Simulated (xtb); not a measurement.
xtb input (GFN2-xTB):

```bash
xtb mol.xyz --gfn 2 --sp --chrg 0 --uhf 1
```
mol.xyz:
```
4

Ir    -0.01134750    -0.01912641     0.00044606
O      1.71105170     0.10734678    -0.00339405
O     -0.72621732     1.55260868    -0.03531928
O     -0.87561468    -1.47586375     0.03441996
```

End of the output:

```
         :::::::::::::::::::::::::::::::::::::::::::::::::::::
         ::                     SUMMARY                     ::
         :::::::::::::::::::::::::::::::::::::::::::::::::::::
         :: total energy             -15.819167852993 Eh    ::
         :: gradient norm              0.090792846866 Eh/a0 ::
         :: HOMO-LUMO gap              0.243859482462 eV    ::
         ::.................................................::
         :: SCC energy               -15.844127146167 Eh    ::
         :: -> isotropic ES            0.059832362476 Eh    ::
         :: -> anisotropic ES         -0.000634247547 Eh    ::
         :: -> anisotropic XC         -0.001224350997 Eh    ::
         :: -> dispersion             -0.002013282740 Eh    ::
         :: repulsion energy           0.024959293174 Eh    ::
         :: add. restraining           0.000000000000 Eh    ::
         :: total charge              -0.000000000000 e     ::
         :::::::::::::::::::::::::::::::::::::::::::::::::::::

           -------------------------------------------------
          |                Property Printout                |
           -------------------------------------------------

    * Orbital Energies and Occupations

         #    Occupation            Energy/Eh            Energy/eV
      -------------------------------------------------------------
         1        2.0000           -0.8037628             -21.8715
         2        2.0000           -0.7380914             -20.0845
         3        2.0000           -0.7292940             -19.8451
         4        2.0000           -0.5982828             -16.2801
         5        2.0000           -0.5982696             -16.2797
         6        2.0000           -0.5886445             -16.0178
         7        2.0000           -0.5812430             -15.8164
         8        2.0000           -0.5781911             -15.7334
         9        2.0000           -0.5567445             -15.1498
        10        2.0000           -0.5415383             -14.7360
Note: The following floating-point exceptions are signalling: IEEE_DENORMAL
normal termination of xtb
        11        2.0000           -0.5402140             -14.7000
        12        2.0000           -0.5344707             -14.5437
        13        2.0000           -0.5242787             -14.2664
        14        0.9911           -0.4675153             -12.7217 (HOMO)
        15        0.0089           -0.4585536             -12.4779 (LUMO)
        16                         -0.3732260             -10.1560
        17                         -0.3435772              -9.3492
        18                         -0.0539733              -1.4687
        19                          0.2815152               7.6604
        20                          0.3180147               8.6536
        21                          0.3899969              10.6124
      -------------------------------------------------------------
                  HL-Gap            0.0089617 Eh            0.2439 eV
             Fermi-level           -0.4794657 Eh          -13.0469 eV

     #   Z          covCN         q      C6AA      α(0)
     1  77 Ir       2.421     0.721   254.133    29.756
     2   8 O        0.807    -0.242    18.777     5.809
     3   8 O        0.807    -0.242    18.777     5.809
     4   8 O        0.808    -0.238    18.712     5.799

 Mol. C6AA /au·bohr⁶  :        825.193669
 Mol. C8AA /au·bohr⁸  :      50303.965741
 Mol. α(0) /au        :         47.171773

Wiberg/Mayer (AO) data.
largest (>0.10) Wiberg bond orders for each atom

 ---------------------------------------------------------------------------
     #   Z sym  total        # sym  WBO       # sym  WBO       # sym  WBO
 ---------------------------------------------------------------------------
     1  77 Ir   5.805 --     4 O    1.983     2 O    1.911     3 O    1.911
     2   8 O    2.452 --     1 Ir   1.911     3 O    0.277     4 O    0.265
     3   8 O    2.452 --     1 Ir   1.911     2 O    0.277     4 O    0.265
     4   8 O    2.513 --     1 Ir   1.983     2 O    0.265     3 O    0.265
 ---------------------------------------------------------------------------

Topologies differ in total number of bonds
Writing topology from bond orders to xtbtopo.mol

molecular dipole:
                 x           y           z       tot (Debye)
 q only:       -0.072      -0.121       0.003
   full:       -0.200      -0.337       0.008       0.996
molecular quadrupole (traceless):
                xx          xy          yy          xz          yz          zz
 q only:       -1.661      -0.424      -2.121       0.013       0.136       3.782
  q+dip:       -1.968      -0.329      -2.324       0.011       0.152       4.291
   full:       -2.208      -0.261      -2.489       0.010       0.166       4.697

           -------------------------------------------------
          | TOTAL ENERGY              -15.819167852993 Eh   |
          | GRADIENT NORM               0.090792846866 Eh/α |
          | HOMO-LUMO GAP               0.243859482462 eV   |
           -------------------------------------------------

------------------------------------------------------------------------
------------------------------------------------------------------------
 total:
 SCF:
```
